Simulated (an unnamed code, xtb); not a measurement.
Stretching the Se4–H5 bond in CdH2OSe (SMILES [OH][Cd][SeH]) (multiplicity 1 held, fragments rigid). Energies count from the point at 1.473 Å.
Geometry at that point (charge 0, multiplicity 1):
| atom | x (Å) | y (Å) | z (Å) |
|---|---|---|---|
| Cd | 0.4354 | -0.5866 | -0.1057 |
| O | 1.5014 | -2.2292 | -0.4538 |
| H | 2.3793 | -2.1969 | -0.0591 |
| Se | -0.9919 | 1.3929 | 0.2152 |
| H | -1.5669 | 0.8277 | 1.4481 |

```json
[
 {"level": "GFN2-xTB", "energy at R = 4.714 Å (kcal/mol)": "82.62", "cost": "-"},
 {"level": "R-HF/def2-SVP", "energy at R = 4.714 Å (kcal/mol)": "172.40", "cost": "-"},
 {"level": "U-HF/def2-SVP", "energy at R = 4.714 Å (kcal/mol)": "58.06", "cost": "-"},
 {"level": "R-MP2/def2-SVP", "energy at R = 4.714 Å (kcal/mol)": "97.85", "cost": "-"},
 {"level": "U-MP2/def2-SVP", "energy at R = 4.714 Å (kcal/mol)": "77.85", "cost": "-"},
 {"level": "R-SCS-MP2/def2-SVP", "energy at R = 4.714 Å (kcal/mol)": "83.70", "cost": "-"},
 {"level": "U-SCS-MP2/def2-SVP", "energy at R = 4.714 Å (kcal/mol)": "78.58", "cost": "-"},
 {"level": "R-CCSD/def2-SVP", "energy at R = 4.714 Å (kcal/mol)": "90.34", "cost": "-"},
 {"level": "U-CCSD/def2-SVP", "energy at R = 4.714 Å (kcal/mol)": "78.55", "cost": "-"},
 {"level": "R-CCSD(T)/def2-SVP", "energy at R = 4.714 Å (kcal/mol)": "70.32", "cost": "-"},
 {"level": "U-CCSD(T)/def2-SVP", "energy at R = 4.714 Å (kcal/mol)": "79.28", "cost": "-"},
 {"level": "CASSCF(4,3)/def2-SVP", "energy at R = 4.714 Å (kcal/mol)": "71.03", "cost": "-"},
 {"level": "SC-NEVPT2 on CASSCF(4,3)/def2-SVP", "energy at R = 4.714 Å (kcal/mol)": "76.80", "cost": "×1"},
 {"level": "FIC-NEVPT4(SD) on CASSCF(4,3)/def2-SVP", "energy at R = 4.714 Å (kcal/mol)": "78.77", "cost": "×1"},
 {"level": "FIC-MRCISD on CASSCF(4,3)/def2-SVP", "energy at R = 4.714 Å (kcal/mol)": "77.71", "cost": "-"},
 {"level": "FIC-MRCISD+Q on CASSCF(4,3)/def2-SVP", "energy at R = 4.714 Å (kcal/mol)": "79.07", "cost": "×1"}
]
```

The rows run from 58.06 (U-HF/def2-SVP) to 172.40 kcal/mol (R-HF/def2-SVP). In def2-SVP the value moves R-HF 172.40, R-MP2 97.85, R-CCSD 90.34, R-CCSD(T) 70.32, a shift of -102.07 from R-HF to R-CCSD(T). With the bond this far stretched, restricted coupled cluster breaks down: R-CCSD ends too high and the perturbative triples pull R-CCSD(T) too low (U-CCSD(T) gives 79.28 and FIC-MRCISD+Q 79.07 kcal/mol), so both restricted values show a failure of the method and not the bond's true energy.

R- and RO- levels are restricted; in cc, def2 and unpolarised 6-31G sets they are followed outwards from rest. Unrestricted levels (U-) break spin symmetry where that is lower. Active spaces are followed from a long bond inwards. Curves can end on different states.

Frozen-core correlation. Filled d and f shells under p-block atoms count as core.

Doubts at one or more of the structures used: a restricted determinant that unrestricted orbitals would lower (R-HF/def2-SVP, R-MP2/def2-SVP, R-SCS-MP2/def2-SVP, R-CCSD/def2-SVP, R-CCSD(T)/def2-SVP); a spin-contaminated determinant (U-HF/def2-SVP, U-MP2/def2-SVP, U-SCS-MP2/def2-SVP, U-CCSD/def2-SVP, U-CCSD(T)/def2-SVP); other coupled-cluster roots lie near (R-CCSD/def2-SVP, R-CCSD(T)/def2-SVP); active orbitals that take no part (CASSCF(4,3)/def2-SVP, SC-NEVPT2 on CASSCF(4,3)/def2-SVP, FIC-NEVPT4(SD) on CASSCF(4,3)/def2-SVP, FIC-MRCISD on CASSCF(4,3)/def2-SVP, FIC-MRCISD+Q on CASSCF(4,3)/def2-SVP).

Programs: unnamed code (Gaussian basis) for Hartree–Fock, density functionals and correlated methods; xtb for the GFN methods. Values without a source in brackets are computed. In def2 rows elements past Kr take small-core potentials, without spin–orbit coupling. The GFN methods have no spin term and hold the electronic entropy of 300 K.

Costs are rough ratios of core time to SC-NEVPT2 on CASSCF(4,3)/def2-SVP (about 8 s over the structures, on one shared machine); a dash marks a level with no comparable run of its own.

The unnamed code is a quantum-chemistry and plane-wave program.
